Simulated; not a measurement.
Consider the ligand exchange at a B–C bond: `BCB(O)F` + `BNC` → `BN(B)C` + `CB(O)F`.

Program: an electronic-structure code. Geometries: PBE0-D4/def2-TZVP. ΔE: electronic, gas phase. CCSD(T)/CBS adds triple-zeta CCSD(T) − MP2 to the extrapolated MP2 energy (def2 sets, frozen cores). This one scheme is used for every species. Functionals use def2-TZVPP. One conformer a species, not always the lowest.

`BCB(O)F`:

Z-matrix (Å, degrees):
```
C
B 1 1.583
B 1 1.544 2 106.5
H 1 1.090 2 108.6 3 123.6
H 1 1.097 2 105.6 3 -117.8
F 2 1.328 1 119.7 3 -109.3
O 2 1.352 1 124.5 3 70.0
H 3 1.200 1 119.9 2 -78.0
H 3 1.196 1 121.7 2 98.6
H 7 0.959 2 113.7 1 -1.4
```

`BNC`:

```xyz
9

B    -0.721   -0.411   -1.138
N     0.375   -0.159   -0.332
C     0.361    0.383    1.007
H    -1.817   -0.168   -0.719
H    -0.540   -0.866   -2.231
H     1.299   -0.363   -0.680
H    -0.671    0.570    1.302
H     0.803   -0.312    1.727
H     0.912    1.327    1.064
```

`BN(B)C`:

Z-matrix (Å, degrees):
```
C
N 1 1.464
H 1 1.089 2 110.1
H 1 1.092 2 110.7 3 120.2
H 1 1.092 2 110.7 3 -120.1
B 2 1.420 1 118.9 3 -179.7
B 2 1.418 1 120.4 3 0.3
H 6 1.198 2 119.1 1 0.0
H 6 1.192 2 119.1 1 -180.0
H 7 1.198 2 119.3 1 -0.0
H 7 1.193 2 118.9 1 180.0
```

`CB(O)F`:

Cartesian coordinates in Å:
```
C -0.652 0.655 0.432
B 0.208 -0.407 -0.315
O 1.541 -0.527 -0.111
F -0.372 -1.241 -1.193
H -1.451 0.166 0.998
H -0.063 1.265 1.116
H -1.148 1.314 -0.287
H 1.938 -1.225 -0.641
```

CCSD(T)/CBS gives -90.3 kJ/mol.

Another level gave -90.9 kJ/mol. Which?
A. r2SCAN-D4/def2-TZVPP
B. CAM-B3LYP/def2-TZVPP
C. revPBE/def2-TZVPP
D. HF/def2-TZVPP

B. CAM-B3LYP -90.9, r2SCAN-D4 -83.7, revPBE -78.2, HF/def2-TZVPP -97.4 kJ/mol.

Largest T1 diagnostic among the species: 0.013.

From PBE to PBE0 (25 % exact exchange), in def2-TZVPP and without D4, ΔE moves by −3.5 kJ/mol. In def2-TZVPP, CCSD(T) changes the Hartree–Fock value by +6.8 kJ/mol (the triples alone add +0.5 kJ/mol) and MP2 changes it by +4.1 kJ/mol.

CCSD(T)/CBS has its own doubt, a few kJ/mol and more with outer-core shells, so smaller differences from it don't rank the levels.

Wall-clock times of runs on species here (8 to 11 atoms): PBE0-D4/def2-TZVPP single point (4 runs), 0.85 to 3.5 s each on 2 to 4 threads; r2SCAN-D4/def2-TZVPP single point (4 runs), 1.5 to 6 s each on 2 to 4 threads; PBE0-D4/def2-TZVP relaxation (4 runs), 4.7 to 53 s each on 2 to 4 threads; CCSD(T)/def2-TZVPP single point (4 runs), 5.5 to 84 s each on 2 to 4 threads, plus one NVIDIA H100 GPU for one of the runs; PBE0-D4/def2-TZVP vibrational analysis (4 runs), 28 s to 2.2 min each on 2 to 4 threads. They ran on various AMD EPYC, Arm Neoverse and Intel Xeon processors (where recorded). Some hosts and some GPUs were shared, and the program was a development build.
